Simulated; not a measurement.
C2H4BN3, SMILES B1(N)N=CC=N1.

Geometry: B3LYP-D3(BJ)/def2-SVP. The structure was generated by enumeration, and PubChem lists no compound with its InChIKey, so it may never have been made. One conformer was computed; it need not be the lowest.

Two levels are set side by side: PBE/def2-TZVPD and CAM-B3LYP/def2-TZVPD. Energy differences of separate SCF runs at the same geometry; the states with an electron removed or added have multiplicity 2 and 2. Differences are taken from unrounded values.

```json
[
 {"quantity": "vertical ionisation energy (eV)", "CAM-B3LYP": "9.93"},
 {"quantity": "vertical electron affinity (eV)", "CAM-B3LYP": "0.63"},
 {"quantity": "vertical singlet–triplet gap (eV)", "CAM-B3LYP": "2.93"}
]
```

Problem. What does PBE give, and how far is it from CAM-B3LYP? (An estimate is asked for; the answer gives what the named calculation found.)

Solution. 
```tsv
quantity	PBE	PBE minus CAM-B3LYP
vertical ionisation energy (eV)	9.38	-0.55
vertical electron affinity (eV)	0.67	0.04
vertical singlet–triplet gap (eV)	2.50	-0.43
```
